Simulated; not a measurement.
Results of a calculation; reference values are marked as such.
The mean radii <r> (bohr) of the occupied orbitals of an atom or ion are listed with their occupations. Level of theory: Dirac Kohn-Sham, LDA (Slater exchange, VWN5 correlation), spin-unpolarised, spherical densities, finite nucleus; Fermi nuclear charge, rms radius of each element as measured or else 0.836 A^(1/3) + 0.57 fm (a radial shooting solver on a logarithmic mesh with Libxc functionals).

| orbital | occ. | <r> |
|---|---|---|
| 1s1/2 | 2 | 0.01071 |
| 2s1/2 | 2 | 0.04397 |
| 2p1/2 | 2 | 0.03456 |
| 2p3/2 | 4 | 0.04707 |
| 3s1/2 | 2 | 0.1158 |
| 3p1/2 | 2 | 0.1075 |
| 3p3/2 | 4 | 0.1297 |
| 3d3/2 | 4 | 0.1109 |
| 3d5/2 | 6 | 0.1171 |
| 4s1/2 | 2 | 0.2486 |
| 4p1/2 | 2 | 0.2444 |
| 4p3/2 | 4 | 0.2857 |
| 4d3/2 | 4 | 0.2775 |
| 4d5/2 | 6 | 0.2888 |
| 4f5/2 | 6 | 0.2685 |
| 4f7/2 | 8 | 0.2737 |
| 5s1/2 | 2 | 0.4919 |
| 5p1/2 | 2 | 0.5009 |
| 5p3/2 | 4 | 0.5780 |
| 5d3/2 | 4 | 0.6091 |
| 5d5/2 | 6 | 0.6311 |
| 6s1/2 | 2 | 0.9355 |
| 5f5/2 | 2.14286 | 0.7039 |
| 5f7/2 | 2.85714 | 0.7149 |
| 6p1/2 | 1.66667 | 0.9767 |
| 6p3/2 | 3.33333 | 1.107 |
| 6d3/2 | 0.4 | 1.218 |
| 6d5/2 | 0.6 | 1.252 |

Name the element and its charge. Open shells, if any, are shared by 2j + 1.

Answer. Z = 107, bohrium, charge +16: Bh16+ in [Hg] 5f5 6p5 6d1. The 1s radius gives Z: for a bare nucleus <r> = (2 gamma + 1)/(2Z) with gamma = sqrt(1 - (Z/c)^2), 0.01051 bohr for Z = 107, and screening makes it slightly larger (0.01071 here). The occupations add up to 91, and the charge is Z minus that.

Cost: the calculation behind this took 0.17 s of wall time on one thread (processor not recorded).
